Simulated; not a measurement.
Program: an electronic-structure code. Geometries: PBE0-D4/def2-TZVP. ΔE: electronic, gas phase. CBS: MP2 limit from def2 TZ/QZ plus the TZ coupled-cluster correction, frozen cores. Functionals use def2-TZVPP. B3LYP here is the variant with VWN-RPA as its local correlation; programs differ in this. Each species was taken in one conformer, which may not be the lowest.

Consider the substitution at a C–S bond: `FCS[SiH2]Cl` + `NB(N)O` → `NB(O)NCF` + `S[SiH2]Cl`.

`FCS[SiH2]Cl`:

Cartesian coordinates in Å:
```
F -0.296 -1.547 -1.437
C -0.266 -1.506 -0.068
S 1.119 -0.530 0.562
Si 0.439 1.425 0.087
Cl -1.351 1.832 1.014
H -0.121 -2.519 0.312
H -1.213 -1.097 0.289
H 1.480 2.339 0.603
H 0.208 1.603 -1.361
```

`NB(N)O`:

Z-matrix (Å, degrees):
```
N
B 1 1.423
H 1 1.003 2 123.7
H 1 1.003 2 123.0 3 -179.9
N 2 1.415 1 121.8 3 179.9
O 2 1.383 1 121.9 3 -0.1
H 5 1.003 2 121.0 1 180.0
H 5 1.002 2 124.5 1 -0.1
H 6 0.957 2 113.8 1 -0.1
```

`NB(O)NCF`:

```xyz
12

N     0.728   -0.147    1.464
B     0.699   -0.607    0.133
O     1.590   -1.593   -0.231
N    -0.260   -0.089   -0.811
C    -1.266    0.825   -0.474
F    -0.780    2.134   -0.315
H     1.364   -0.548    2.129
H     0.344    0.737    1.743
H     1.391   -2.000   -1.075
H    -0.061   -0.151   -1.796
H    -1.718    0.558    0.484
H    -2.031    0.880   -1.250
```

`S[SiH2]Cl`:

Z-matrix (Å, degrees):
```
Si
Cl 1 2.054
S 1 2.120 2 112.9
H 1 1.478 2 108.5 3 -116.6
H 1 1.479 2 106.5 3 122.3
H 3 1.344 1 94.3 2 70.4
```

Problem. Is it downhill or uphill in electronic energy at CCSD(T)/CBS, and by how much? (Best estimate.)

Solution. The calculation gave: Downhill: ΔE = -3.7 kcal/mol.

Problem. What do these levels give: PBE-D4, PBE0-D4, ωB97M-V, B2PLYP, B3LYP, HF/def2-TZVPP, MP2/def2-TZVPP, CCSD(T)/def2-TZVPP, HF/def2-QZVPP, MP2/def2-QZVPP, SCS-MP2/def2-QZVPP, MP2/CBS(def2)? (Estimate.)

Solution. The calculation gave: PBE-D4 -3.7, PBE0-D4 -4.0, ωB97M-V -4.3, B2PLYP -4.5, B3LYP -4.6, HF/def2-TZVPP -5.6, MP2/def2-TZVPP -4.3, CCSD(T)/def2-TZVPP -5.2, HF/def2-QZVPP -5.4, MP2/def2-QZVPP -3.4, SCS-MP2/def2-QZVPP -3.7, MP2/CBS(def2) -2.8 kcal/mol.

Largest T1 diagnostic among the species: 0.011.

Wall times of runs on species here (6 to 12 atoms): PBE-D4/def2-TZVPP single point (4 runs), 1.6 to 2.6 s each; PBE0-D4/def2-TZVPP single point (4 runs), 1.9 to 3.5 s each; wB97M-V/def2-TZVPP single point (4 runs), 6 to 12 s each; MP2/def2-QZVPP single point (4 runs), 8 to 20 s each; CCSD(T)/def2-TZVPP single point (4 runs), 13 s to 2.3 min each; PBE0-D4/def2-TZVP vibrational analysis (3 runs), 44 s to 1.8 min each. They ran on 2 to 4 threads of Arm Neoverse V1 or Intel Xeon 6975P-C (where recorded). Some hosts were shared with other jobs. The program was a development build.
